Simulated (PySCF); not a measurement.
Two species compared at the same levels of theory.

First species: C3H10SSi2.
Bonds: Si1–S2, S2–Si3, Si3–C4, C4–C5, C5–C6, C4–C6. Hydrogens: H7, H8, H9 on Si1; H10, H11 on Si3; H12 on C4; H13, H14 on C5; H15, H16 on C6.

Second species: C₂H₁₃OPSi₃.
SMILES: `CC[SiH2]P[SiH2]O[SiH3]`

Levels: PBE0/def2-SVPD for dipole moment, HOMO energy, LUMO energy, HOMO–LUMO gap, static isotropic polarisability and electronic spatial extent ⟨r²⟩ about the centre of nuclear charge; TDDFT PBE0/def2-SVPD for lowest singlet excitation; PBE0-D3(BJ)/def2-SVP for rotational constant A and rotational constant C. Geometries: PBE0-D3(BJ)/def2-SVP. All species are isolated and taken at one optimised geometry, non-relativistic unless stated. Electronic properties by PySCF.

Dipoles, sizes and rotational constants follow the conformer. The torsions of the flexible species, by atom-mapped SMILES:
- `[SiH3:1][S:2][SiH2:3][CH:4]1[CH2:5][CH2:6]1`: Si1–S2–Si3–C4 -176°, S2–Si3–C4–C5 145°
- `[CH3:1][CH2:2][SiH2:3][PH:4][SiH2:5][O:6][SiH3:7]`: C1–C2–Si3–P4 -177°, C2–Si3–P4–Si5 -93°, Si3–P4–Si5–O6 171°, P4–Si5–O6–Si7 -32°

```json
{"property": "dipole moment", "column X": "1.29 D", "column Y": "1.07 D"}
{"property": "HOMO energy", "column X": "-7.32 eV", "column Y": "-7.37 eV"}
{"property": "LUMO energy", "column X": "-0.18 eV", "column Y": "-0.32 eV"}
{"property": "HOMO–LUMO gap", "column X": "7.14 eV", "column Y": "7.05 eV"}
{"property": "lowest singlet excitation", "column X": "5.84 eV", "column Y": "5.92 eV"}
{"property": "static isotropic polarisability", "column X": "112.0 au", "column Y": "139.4 au"}
{"property": "electronic spatial extent ⟨r²⟩ about the centre of nuclear charge", "column X": "1663 bohr²", "column Y": "2767 bohr²"}
{"property": "rotational constant A", "column X": "6.269 GHz", "column Y": "2.645 GHz"}
{"property": "rotational constant C", "column X": "0.702 GHz", "column Y": "0.425 GHz"}
```

Which column belongs to which species?

Column X is the first species and column Y the second. The first has 16 atoms and 72 electrons, the second 20 and 90.

How does each property change from the first species to the second?

dipole moment -0.22 D; HOMO energy -0.05 eV; LUMO energy -0.14 eV; HOMO–LUMO gap -0.09 eV; lowest singlet excitation +0.08 eV; static isotropic polarisability +27.4 au; electronic spatial extent ⟨r²⟩ about the centre of nuclear charge +1104 bohr²; rotational constant A -3.624 GHz; rotational constant C -0.277 GHz.

On the first: The principal polarisabilities are 92.9, 97.7 and 145.3 au; their mean is the isotropic value. No computed singlet falls in the visible range (750 to 380 nm, 1.65 to 3.26 eV); S1 lies 2.58 eV above its blue end.

On the second: No computed singlet falls in the visible range (750 to 380 nm, 1.65 to 3.26 eV); S1 lies 2.66 eV above its blue end. S1 lies 1.13 eV below the HOMO–LUMO gap; its leading configuration is HOMO→LUMO, weight 0.74.

Wall times with 16 to 20 atoms in the input: TDDFT PBE0/def2-SVPD (2 runs), 2 min each; PBE0-D3(BJ)/def2-SVP geometry optimisation (2 runs), 33 s to 11 min each. They ran on one thread (processor not recorded). This isn't a like-for-like benchmark.
